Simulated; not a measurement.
All-electron atom: Bk2+ in [Rn] 5f7 7s1 7p1 (not the ground configuration).

Calculated with a radial shooting solver on a logarithmic mesh with Libxc functionals: Dirac Kohn-Sham, PBE, spin-unpolarised, spherical densities, point nucleus; open shells are shared between the two j in proportion to 2j + 1.

Energy parts (eV):
| part | energy |
|---|---|
| total | -876961.78 |
| kinetic | 1112269.37 |
| electron-nucleus | -2296594.59 |
| Hartree | 321731.88 |
| exchange-correlation | -14368.44 |

Orbitals (lengths in bohr, moments of r in powers of bohr; <r^-3> diverges for s and p1/2):
orbital      occ.  eigenvalue (eV)      <r^2>  <r^-3>       <r^4>  small-component weight
1s1/2           2        -132038.9  0.0002239       -   1.462e-07                1.45e-01
2s1/2           2        -25189.24   0.003271       -  0.00001930                3.45e-02
2p1/2           2        -24318.54   0.002228       -  0.00001088                3.46e-02
2p3/2           4        -19316.12   0.003388   42900  0.00002260                2.86e-02
3s1/2           2        -6486.241    0.02122       -   0.0006860                1.19e-02
3p1/2           2        -6092.737    0.01897       -   0.0005769                1.19e-02
3p3/2           4        -4923.901    0.02503   10890   0.0009812                1.01e-02
3d3/2           4        -4318.753    0.01865    1949   0.0006122                9.99e-03
3d5/2           6        -4089.463    0.02025    1452   0.0007099                9.56e-03
4s1/2           2        -1724.234    0.09729       -     0.01355                4.42e-03
4p1/2           2        -1544.632    0.09648       -     0.01364                4.31e-03
4p3/2           4        -1231.771     0.1228    2961     0.02191                3.62e-03
4d3/2           4        -951.5389     0.1205   503.0     0.02227                3.41e-03
4d5/2           6        -895.2017     0.1286   363.8     0.02528                3.25e-03
4f5/2           6        -526.1688     0.1185   92.82     0.02459                2.91e-03
4f7/2           8        -510.8384     0.1224   86.23     0.02613                2.84e-03
5s1/2           2        -413.6152     0.4039       -      0.2279                1.50e-03
5p1/2           2        -341.2190     0.4336       -      0.2671                1.39e-03
5p3/2           4        -262.3446     0.5513   743.3      0.4324                1.15e-03
5d3/2           4        -157.1017     0.6741   107.5      0.6801                9.39e-04
5d5/2           6        -145.2967     0.7223   76.47      0.7824                8.85e-04
6s1/2           2         -80.3490      1.886       -       5.056                3.81e-04
6p1/2           2         -58.2969      2.303       -       7.742                3.12e-04
6p3/2           4         -44.5709      3.080   123.8       13.93                2.34e-04
5f5/2           3         -31.4410      1.477   10.61       4.208                4.80e-04
5f7/2           4         -29.7707      1.554   9.627       4.702                4.59e-04
7s1/2           1         -19.3917      10.53       -       157.2                7.11e-05
7p1/2    0.333333         -14.4977      14.30       -       291.5                5.24e-05
7p3/2    0.666667         -12.4968      18.09   19.04       461.5                4.29e-05

The highest occupied level is 7p3/2 at -12.497 eV. The density falls to 0.001 e/bohr^3 at r = 4.81 bohr.

Cost: the calculation behind this took 0.31 s (wall time) on one thread (processor not recorded).
